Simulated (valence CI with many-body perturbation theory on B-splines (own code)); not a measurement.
## Fl⁸¹⁺: E2, M1 decay

Method: relativistic CI+MBPT: five valence electrons over a frozen Dirac-Fock core [Ar] 3d10, a basis of 11 s, 11 p, 10 d, 8 f, 5 g, 2 h functions for each j, with the one-electron correlation potential Σ1, the two-electron term Σ2, the three-electron term Σ3, Breit, model QED; selected CI, second order for the rest, scaled by the run's own slope (own B-spline code, finite nucleus).

The last digits are not significant, and no measured levels were compared; by estimate large intervals hold to a few tenths of a per cent, small ones and those within an open d or f shell to about a per cent. Among the levels kept, up to 2300 cm⁻¹ of a level comes from second order outside the variational space, and about a tenth of that is noise between levels of different J, which matters for small intervals. The start configuration was taken from a lighter ion of the sequence.

Lines 1 to 39 of 39 in falling wavelength, among levels below 2533.4 eV, chosen from the decays that carry over 1 % of a level's rate. Wavelengths and rates use the calculated energies. Electric multipoles are in the length gauge, E1 and E2 with the static RPA response of the core. S is in atomic units (e²a₀⁴ for E2 and M2, e²a₀⁶ for E3), for M1 in squared Bohr magnetons. Weak lines are less certain than strong ones. Lines between different terms over intervals too small for the method are left out, as are lines whose strength nearly cancels. The highest levels of a list are the least certain.

Levels are named by their leading jj configuration (3d3/2^4 stands for four electrons in 3d with j = 3/2), which in mixed levels can hold well under half, so a name can repeat and another be missing. Letters in brackets count levels of one name in rising energy.

```
λ vac (nm)                               Upper                           Lower  Type   A (s⁻¹)  S (a.u.)
     6.675      (4s^2 4p1/2 4p3/2 4d5/2) J=9/2  (4s^2 4p1/2 4p3/2 4d3/2) J=7/2    M1  3.64e+07  4.01e+00
     1.205  (4s^2 4p1/2 4p3/2 4d5/2) J=7/2 [a]      (4s^2 4p1/2^2 4d5/2) J=5/2    M1  5.16e+09  2.68e+00
     1.205  (4s^2 4p1/2 4p3/2 4d5/2) J=7/2 [a]      (4s^2 4p1/2^2 4d5/2) J=5/2    E2  2.34e+08  4.25e-04
     1.193      (4s^2 4p1/2 4p3/2 4d5/2) J=9/2      (4s^2 4p1/2^2 4d5/2) J=5/2    E2  1.68e+09  3.64e-03
     1.188  (4s^2 4p1/2 4p3/2 4d3/2) J=5/2 [a]      (4s^2 4p1/2^2 4d3/2) J=3/2    M1  2.77e+09  1.04e+00
     1.188  (4s^2 4p1/2 4p3/2 4d3/2) J=5/2 [a]      (4s^2 4p1/2^2 4d3/2) J=3/2    E2  9.15e+08  1.16e-03
     1.186  (4s^2 4p1/2 4p3/2 4d3/2) J=1/2 [a]      (4s^2 4p1/2^2 4d3/2) J=3/2    M1  5.65e+09  6.99e-01
     1.185          (4s^2 4p1/2 4p3/2^2) J=3/2      (4s^2 4p1/2^2 4p3/2) J=3/2    M1  8.90e+09  2.20e+00
     1.185          (4s^2 4p1/2 4p3/2^2) J=3/2      (4s^2 4p1/2^2 4p3/2) J=3/2    E2  9.08e+08  7.59e-04
     1.182                (4s^2 4p3/2^3) J=3/2      (4s^2 4p1/2 4p3/2^2) J=1/2    M1  2.22e+09  5.43e-01
     1.182                (4s^2 4p3/2^3) J=3/2      (4s^2 4p1/2 4p3/2^2) J=1/2    E2  1.24e+09  1.02e-03
     1.177      (4s^2 4p1/2 4p3/2 4d3/2) J=7/2      (4s^2 4p1/2^2 4d3/2) J=3/2    E2  1.89e+09  3.06e-03
     1.175          (4s^2 4p1/2 4p3/2^2) J=5/2      (4s^2 4p1/2^2 4p3/2) J=3/2    E2  3.35e+09  4.02e-03
     1.175          (4s^2 4p1/2 4p3/2^2) J=5/2      (4s^2 4p1/2^2 4p3/2) J=3/2    M1  1.49e+09  5.38e-01
     1.168                (4s^2 4p3/2^3) J=3/2      (4s^2 4p1/2 4p3/2^2) J=5/2    E2  5.23e+09  4.06e-03
     1.168                (4s^2 4p3/2^3) J=3/2      (4s^2 4p1/2 4p3/2^2) J=5/2    M1  2.30e+09  5.44e-01
     1.161          (4s^2 4p1/2 4p3/2^2) J=1/2      (4s^2 4p1/2^2 4p3/2) J=3/2    M1  4.64e+09  5.39e-01
     1.161          (4s^2 4p1/2 4p3/2^2) J=1/2      (4s^2 4p1/2^2 4p3/2) J=3/2    E2  2.42e+09  9.11e-04
     1.158                (4s^2 4p3/2^3) J=3/2      (4s^2 4p1/2 4p3/2^2) J=3/2    M1  9.25e+09  2.13e+00
     1.158                (4s^2 4p3/2^3) J=3/2      (4s^2 4p1/2 4p3/2^2) J=3/2    E2  1.05e+09  7.80e-04
    0.7909      (4s 4p1/2^2 4d3/2 4f5/2) J=9/2      (4s^2 4p1/2^2 4f5/2) J=5/2    E2  1.32e+10  3.64e-03
    0.7907  (4s 4p1/2^2 4p3/2 4d3/2) J=5/2 [a]      (4s^2 4p1/2^2 4p3/2) J=3/2    E2  7.40e+09  1.22e-03
    0.7905      (4s 4p1/2^2 4d3/2 4d5/2) J=9/2      (4s^2 4p1/2^2 4d5/2) J=5/2    E2  9.51e+09  2.62e-03
    0.7893          (4s 4p1/2^2 4d3/2^2) J=3/2      (4s^2 4p1/2^2 4d3/2) J=3/2    E2  6.88e+09  7.53e-04
    0.7855      (4s 4p1/2^2 4p3/2 4d3/2) J=7/2      (4s^2 4p1/2^2 4p3/2) J=3/2    E2  1.36e+10  2.90e-03
    0.7850  (4s 4p1/2^2 4d3/2 4f7/2) J=7/2 [b]      (4s^2 4p1/2^2 4f7/2) J=7/2    E2  1.45e+10  3.09e-03
    0.7846     (4s 4p1/2^2 4d3/2 4f7/2) J=11/2      (4s^2 4p1/2^2 4f7/2) J=7/2    E2  1.30e+10  4.15e-03
    0.7842          (4s 4p1/2^2 4d3/2^2) J=5/2      (4s^2 4p1/2^2 4d3/2) J=3/2    E2  2.60e+10  4.13e-03
    0.7815  (4s 4p1/2^2 4d3/2 4f7/2) J=5/2 [b]      (4s^2 4p1/2^2 4f7/2) J=7/2    E2  1.51e+10  2.36e-03
    0.7789      (4s 4p1/2^2 4d3/2 4f7/2) J=3/2      (4s^2 4p1/2^2 4f7/2) J=7/2    E2  1.47e+10  1.51e-03
    0.7774          (4s 4p1/2^2 4d3/2^2) J=1/2      (4s^2 4p1/2^2 4d3/2) J=3/2    E2  1.89e+10  9.59e-04
    0.6923          (4s 4p1/2^2 4d5/2^2) J=3/2      (4s^2 4p1/2^2 4d5/2) J=5/2    E2  5.42e+10  3.08e-03
    0.6903      (4s 4p1/2^2 4d3/2 4d5/2) J=1/2      (4s^2 4p1/2^2 4d3/2) J=3/2    E2  4.19e+10  1.17e-03
    0.6893      (4s 4p1/2^2 4p3/2 4d5/2) J=1/2      (4s^2 4p1/2^2 4p3/2) J=3/2    E2  3.91e+10  1.09e-03
    0.6562  (4s^2 4p1/2 4d5/2 4f5/2) J=7/2 [b]      (4s^2 4p1/2^2 4d5/2) J=5/2    E2  4.78e+10  4.15e-03
    0.6530  (4s^2 4p1/2 4d5/2 4f5/2) J=3/2 [b]      (4s^2 4p1/2^2 4d5/2) J=5/2    E2  4.37e+10  1.85e-03
    0.6521      (4s^2 4p1/2 4p3/2 4f5/2) J=1/2      (4s^2 4p1/2^2 4p3/2) J=3/2    E2  4.57e+10  9.61e-04
    0.6515  (4s^2 4p1/2 4d5/2 4f5/2) J=1/2 [b]      (4s^2 4p1/2^2 4d5/2) J=5/2    E2  4.62e+10  9.68e-04
    0.6507      (4s^2 4p1/2 4d3/2 4f5/2) J=1/2      (4s^2 4p1/2^2 4d3/2) J=3/2    E2  4.50e+10  9.37e-04
```

Timing: the run behind this took 4.3 min (wall time) on one thread of Arm Neoverse V1. The host was shared with other jobs, which can slow a run.
